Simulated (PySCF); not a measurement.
Compound: RuCp(CO)2(CHO), C₈H₆O₃Ru (singlet state).
Geometry (PBE0-D3(BJ)/def2-SVP, Å), atoms numbered from 1 in this order:
```
atom  x, y, z in Å
Ru1    0.003    0.138   -0.531
C2    -0.966    0.395    1.494
C3     0.050    1.410    1.389
C4     1.297    0.764    1.266
C5     1.070   -0.658    1.294
C6    -0.323   -0.870    1.469
H7    -2.033    0.569    1.624
H8    -0.114    2.486    1.393
H9     2.264    1.254    1.158
H10    1.833   -1.432    1.246
H11   -0.816   -1.840    1.468
C12    1.322    0.083   -1.840
O13    2.155    0.064   -2.628
C14   -1.080    1.209   -1.594
O15   -1.753    1.888   -2.228
C16   -0.829   -1.498   -1.454
O17   -1.095   -2.529   -0.895
H18   -1.040   -1.417   -2.556
```

Level of theory: PBE0-D3(BJ)/def2-SVP geometry optimisation, gas phase, def2 core potentials past Kr (PySCF 2.14.0).

Masses are those of the commonest isotopes; rigid-rotor values at the optimised geometry. The values belong to one conformer.

Q: Give the principal moments of inertia and the rotational constants in GHz.

A: Ia = 512.85, Ib = 652.31, Ic = 672.75 u·Å²; 505379 MHz·u·Å²/I gives 985.4, 774.8 and 751.2 MHz, that is A = 0.9854, B = 0.7748, C = 0.7512 GHz.

Q: What kind of rotor is it?

A: An asymmetric top: κ = (2 × 774.8 − 985.4 − 751.2)/(985.4 − 751.2) = -0.80.

Q: Is it planar, by Δ = Ic − Ia − Ib?

A: Not planar: Δ = Ic − Ia − Ib = -492.40 u·Å². For a rigid frame Δ = −2 Σ m c², so Σ m c² = 246.20 u·Å² lies off the ab plane: 14.21 from hydrogen and 231.99 from heavier atoms. The atom farthest from that plane is 2.28 Å away.

Q: Give the other two planar moments, Paa and Pbb, and the rms extents of the mass along the axes.

A: Paa = Σ m a² = (Ib + Ic − Ia)/2 = 406.11 and Pbb = Σ m b² = (Ia + Ic − Ib)/2 = 266.65 u·Å². With the mass M = 251.94 u, the rms extents √(P/M) along a, b and c are 1.27, 1.03, 0.99 Å.

Q: Where do the levels up to J = 2 lie, in K?

A: Above 0(0,0), as E/k:
J = 1: 1(0,1) 0.073, 1(1,1) 0.083, 1(1,0) 0.084
J = 2: 2(0,2) 0.220, 2(1,2) 0.229, 2(1,1) 0.232, 2(2,1) 0.262, 2(2,0) 0.262

Q: Which lines would a microwave search look for?

A: The dipole components are |μa| = 2.35 D, |μb| = 2.24 D, |μc| = 0.84 D. The squared components, which scale the intensities, stand as 1.00 : 0.91 : 0.13 (a : b : c). Some lines, for components of 0.1 D or more:

| type | branch | J(Ka,Kc) | MHz | lower level (cm⁻¹) |
| --- | --- | --- | --- | --- |
| b | Q | 3(1,2) ← 3(0,3) | 301 | 0.305 |
| b | Q | 3(2,1) ← 3(1,2) | 607 | 0.315 |
| c | Q | 2(2,1) ← 2(1,1) | 632 | 0.161 |
| b | Q | 2(2,0) ← 2(1,1) | 634 | 0.161 |
| b | Q | 3(2,2) ← 3(1,3) | 739 | 0.310 |
| b | Q | 3(3,0) ← 3(2,1) | 1104 | 0.335 |
| b | Q | 3(3,1) ← 3(2,2) | 1113 | 0.335 |
| a | R | 1(0,1) ← 0(0,0) | 1526 | 0.000 |
| b | R | 1(1,1) ← 0(0,0) | 1737 | 0.000 |
| c | R | 1(1,0) ← 0(0,0) | 1760 | 0.000 |
| a | R | 2(1,1) ← 1(1,0) | 3075 | 0.059 |
| c | R | 2(2,0) ← 1(1,0) | 3709 | 0.059 |
| b | R | 3(1,2) ← 2(2,1) | 3980 | 0.182 |
| a | R | 3(2,1) ← 2(2,0) | 4585 | 0.182 |
| a | R | 3(1,2) ← 2(1,1) | 4612 | 0.161 |
| b | R | 3(1,3) ← 2(0,2) | 4730 | 0.153 |
| c | R | 3(2,1) ← 2(1,1) | 5219 | 0.161 |
| c | R | 3(3,0) ← 2(2,0) | 5690 | 0.182 |
| c | R | 3(3,1) ← 2(2,1) | 5691 | 0.182 |

Q: Estimate the classical rotational partition function at 10 K, 25 K and 298.15 K.

A: Point group C1, symmetry number σ = 1; q = (√π/σ)·√((kT/h)³/(ABC)), k/h = 20836.6 MHz/K: 7040 at 10 K, 27800 at 25 K, 1150000 at 298.15 K.

No PBE0-D3(BJ)/def2-SVP frequencies stand behind this structure, so it isn't proved a minimum. These are rigid-rotor constants of the computed structure; measured ground-state constants (B0) also hold zero-point vibration.

Time: 58 min wall, 50 min CPU; peak memory 1.4 GiB. Hardware: one thread, Intel Xeon at 2.50 GHz (x86_64), shared host with 64 logical CPUs at a one-minute load of 63. That covers the optimisation of the geometry.
